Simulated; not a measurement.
```yaml
crystal:
  periodic: [false, false, false]
  atoms:
    - {symbol: C, position_ang: [-1.735017, 0.975433, -0.426007]}
    - {symbol: O, position_ang: [-1.073791, -0.149389, 0.054516]}
    - {symbol: Si, position_ang: [0.570034, -0.305759, -0.112163]}
    - {symbol: N, position_ang: [1.078821, -1.791660, 0.476063]}
    - {symbol: S, position_ang: [1.395114, 1.239720, 1.105338]}
    - {symbol: H, position_ang: [-1.513971, 1.194861, -1.471852]}
    - {symbol: H, position_ang: [-1.539018, 1.911764, 0.144856]}
    - {symbol: H, position_ang: [-2.834911, 0.712682, -0.373769]}
    - {symbol: H, position_ang: [0.935627, -0.233929, -1.541691]}
    - {symbol: H, position_ang: [0.979767, -2.626564, -0.080440]}
    - {symbol: H, position_ang: [1.143090, -2.027493, 1.428124]}
    - {symbol: H, position_ang: [2.717629, 0.938709, 0.718967]}
basis:
  gaussian: {orbitals: "6-31++G**"}
magnetization: {spin_polarized: true, initial_magnetization: 0}
hamiltonian: {xc: {name: wB97X-D}}
scf: {lower_state_search: off}
output: {forces: true}
```

```sh
$ dft run in.yaml --threads 4 --pin off --events-out ev --progress --plain --max-ram 10444MiB
```

Output, abridged:

```
Error: YAML parse error: error: line 19 column 19: hamiltonian.xc: no functional is named "wB97X-D"; the names, which are not case-sensitive, are SVWN5, SPW92, PBE, PBE0, PBEsol, revPBE, revPBE0, RPBE, rPW86-PBE, HSE06, wPBEh, LC-wPBE, HISS, HF, BLYP, B3LYP, B3LYP5, BHLYP, CAM-B3LYP, r2SCAN, r2SCANh, r2SCAN0, r2SCAN50, B97, wB97, wB97X, wB97X-V, B97M-V, wB97M-V, B2PLYP, B2GP-PLYP, PBE0-DH, PBE-QIDH
17 |   gaussian: {orbitals: "6-31++G**"}
18 | magnetization: {spin_polarized: true, initial_magnetization: 0}
19 | hamiltonian: {xc: {name: wB97X-D}}
20 | scf: {lower_state_search: off}
21 | output: {forces: true}
```

Question: Something in this input is off. What?

Answer: The method's name isn't one that the program takes here. The input was rejected before any iteration.

HSE06 is defined as in plane-wave codes.
